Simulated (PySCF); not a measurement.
C4H2ClF3, SMILES FC(C=C=CCl)(F)F.

The structure is a stationary point at PBE0-D3(BJ)/def2-SVP.

Two levels are set side by side: PBE/def2-TZVP (PySCF) and ωB97X/def2-TZVP (PySCF). Same geometry, gas phase. Differences are taken from unrounded values.

| quantity | ωB97X |
|---|---|
| orbital gap (eV) | 11.06 |
| highest occupied level (eV) | -10.28 |
| lowest empty level (eV) | 0.78 |
| dipole moment (D) | 2.01 |

What does PBE give, and how far is it from ωB97X? (The exact figures need the calculation; the answer reports its results.)


| quantity | PBE | PBE minus ωB97X |
|---|---|---|
| orbital gap (eV) | 4.28 | -6.77 |
| highest occupied level (eV) | -6.69 | 3.58 |
| lowest empty level (eV) | -2.41 | -3.19 |
| dipole moment (D) | 1.81 | -0.20 |

Without exact exchange PBE keeps part of each electron's self-repulsion, which lifts occupied levels and narrows the gap. Differences between two approximate levels are no errors against the true value.

Rough cost on one machine, each run with all the roots and properties that it gave: ωB97X against PBE within a factor of 2.
